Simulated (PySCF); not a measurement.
**C₆ coefficients of unlike pairs at UHF**

Calculated with PySCF 2.14 from the dipole response of each species, C₆(A,B) = (3/π) ∫ α_A(iu) α_B(iu) du, in atomic units, from isotropic polarisabilities. For ions this is the dispersion term alone; charge-induced terms of lower order in 1/R come first.

```
species                configuration                                        basis      relativity  α (bohr³)  C₆ (like pair)
    Zn⁺           [Ar] 3d10 4s1 (2S)               aug-cc-pwCVTZ-DK (10s9p7d4f3g)   spin-free X2C      23.70           101.5
   Rn²⁺  [Xe] 4f14 5d10 6s2 6p4 (3P)  aug-cc-pwCVTZ-PP with ECP60MDF (8s7p6d4f1g)  core potential      15.22           130.4
    Xe⁺       [Kr] 4d10 5s2 5p5 (2P)                   aug-cc-pVTZ-DK3 (8s7p5d2f)   spin-free X2C      17.83           151.6
    Cr⁺                [Ar] 3d5 (6S)                       aug-cc-pVDZ (7s6p4d2f)            none      9.039           31.76
```

**Question.** Estimate C₆ for Xe⁺ with Zn⁺.

**Answer.** The integral gives 115.0. The combination rule 2 C_A C_B / (C_A α_B/α_A + C_B α_A/α_B) gives 110.8 and the geometric mean 124.1.

No spin-orbit coupling is included, so Rn²⁺, close to jj coupling, stand for model states.

The other pairs:

```json
{"pair": "Cr⁺, Rn²⁺", "C₆": "63.97"}
{"pair": "Cr⁺, Zn⁺", "C₆": "53.36"}
{"pair": "Cr⁺, Xe⁺", "C₆": "68.83"}
{"pair": "Rn²⁺, Zn⁺", "C₆": "103.8"}
{"pair": "Xe⁺, Rn²⁺", "C₆": "139.8"}
```
